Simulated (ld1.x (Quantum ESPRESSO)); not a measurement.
C: PAW pseudisation with BP86, non-relativistic reference atom.

ld1.x (Quantum ESPRESSO) 7.5 was run on this input:

```
&input
   title='C', zed=6., rel=0, dft='BP', iswitch=3,
   config='[He] 2s1 2p3 3d-2',
   nld=3, rlderiv=3.50, eminld=-3.0, emaxld=5.0, deld=0.02
 /
 &inputp
   pseudotype=3, lpaw=.true., tm=.true., lloc=2,
   nlcc=.true., new_core_ps=.true., rcore=1.00,
   which_augfun='BESSEL', rmatch_augfun=0.75,
   file_pseudopw='C.UPF', file_wfcaegen='ae.wfc', file_wfcncgen='nc.wfc', file_beta='beta', file_chi='chi', file_wfcusgen='us.wfc'
 /
5
2S  1  0   1.00   0.00  0.95  1.20  0.0
2S  1  0   0.00   0.65  0.95  1.20  0.0
2P  2  1   3.00   0.00  2.35  3.20  0.0
2P  2  1   0.00   3.15  2.35  3.20  0.0
3D  3  2  -2.00   0.10  2.50  2.50  0.0
 &test
   configts(1)='2s1 2p3'
 /
```

Command:

```bash
ld1.x < C.in > C.out
```

The program printed (shortened: banner, matrices, multipoles, cross overlaps and the repeated all-electron block are left out):

```
Program LD1 v.7.5
     --------------------------- All-electron run ----------------------------

     C

     atomic number is  6.00
     dft =BP   lsd =0 sic =0 latt =0  beta=0.20 tr2=1.0E-14
     Exchange-correlation= BP
                           (   1   1   1   1   0   0   0)
     mesh =1073 r(mesh) = 100.30751 a.u. xmin = -7.00 dx = 0.01250
     1 Ry =  13.60569312 eV

     n l     nl                  e(Ry)          e(Ha)          e(eV)
     1 0     1S 1( 2.00)       -20.1839       -10.0919      -274.6157
     2 0     2S 1( 1.00)        -1.0512        -0.5256       -14.3025
     2 1     2P 1( 3.00)        -0.4280        -0.2140        -5.8238

     final scf error:  1.0E-15 reached in  29 iterations

     Etot =     -74.976166 Ry,     -37.488083 Ha,   -1020.102713 eV

     Ekin =      74.701657 Ry,      37.350828 Ha,    1016.367817 eV
     Encl =    -174.623355 Ry,     -87.311678 Ha,   -2375.871787 eV
     Eh   =      35.089318 Ry,      17.544659 Ha,     477.414498 eV
     Exc  =     -10.143786 Ry,      -5.071893 Ha,    -138.013241 eV

     normalization and overlap integrals

     s(1S/1S) =  1.000000  <r> =   0.2704  <r2> =    0.0991  r(max) =   0.1730
     s(2S/2S) =  1.000000  <r> =   1.5671  <r2> =    2.9714  r(max) =   1.2162
     s(2P/2P) =  1.000000  <r> =   1.7721  <r2> =    4.0960  r(max) =   1.2011

     ------------------------ End of All-electron run ------------------------

     --------------------- Generating PAW atomic setup --------------------

      Generating local pot.: lloc=2, matching radius rcloc =   2.5000

      Computing core charge for nlcc:

       r > 1.01 : true rho core
      Core charge pseudized with two Bessel functions
      Integrated core pseudo-charge :   0.15
      Wfc-us  2S rcutus= 1.201  Estimated cut-off energy=    30.74 Ry
      Wfc-us  2S rcutus= 1.201  Estimated cut-off energy=    34.02 Ry
      Wfc-us  2P rcutus= 3.184  Estimated cut-off energy=     8.09 Ry
      Wfc-us  2P rcutus= 3.184  Estimated cut-off energy=    13.09 Ry

     Required augmentation: BESSEL   radius:    0.750000
     Suggested rho cutoff for augmentation:  95.25 Ry

     Estimated PAW energy =  -17.245414 Ryd

     ------------------- End of pseudopotential generation -------------------

     Computing logarithmic derivative in   3.49737
     Computing logarithmic derivative in   3.49737
     Computing the partial wave expansion
     R is outside the sphere for l=    0 j= 0.00
     R is outside the sphere for l=    0 j= 0.00
     R is outside the sphere for l=    1 j= 0.00
     R is outside the sphere for l=    1 j= 0.00
       no projector for channel:   2

     ---------------------- Testing the pseudopotential ----------------------

     C

     atomic number is  6.00   valence charge is  4.00
     dft = SLA  PZ   B88  P86   lsd =0 sic =0 latt =0  beta=0.20 tr2=1.0E-14
     mesh =1073 r(mesh) = 100.30751 xmin = -7.00 dx = 0.01250

     n l     nl             e AE (Ry)        e PS (Ry)    De AE-PS (Ry)
     1 0     2S   1( 1.00)       -1.05121       -1.05121        0.00000
     2 1     2P   1( 3.00)       -0.42804       -0.42804        0.00000

     eps = 1.6E-17  iter =  1

     Etot =     -74.976166 Ry,     -37.488083 Ha,   -1020.102713 eV
     Etotps =   -17.245414 Ry,      -8.622707 Ha,    -234.635807 eV

     Ekin =      10.781636 Ry,       5.390818 Ha,     146.691632 eV
     Encl =     -26.495408 Ry,     -13.247704 Ha,    -360.488384 eV
     Ehrt =       8.612144 Ry,       4.306072 Ha,     117.174186 eV
     Ecxc =     -10.143786 Ry,      -5.071893 Ha,    -138.013241 eV
     (Ecc =      -0.131602 Ry,      -0.065801 Ha,      -1.790537 eV)

     ---------------------- End of pseudopotential test ----------------------
```

Generation and configuration tests took about 0.57 s on one core of a shared server CPU.
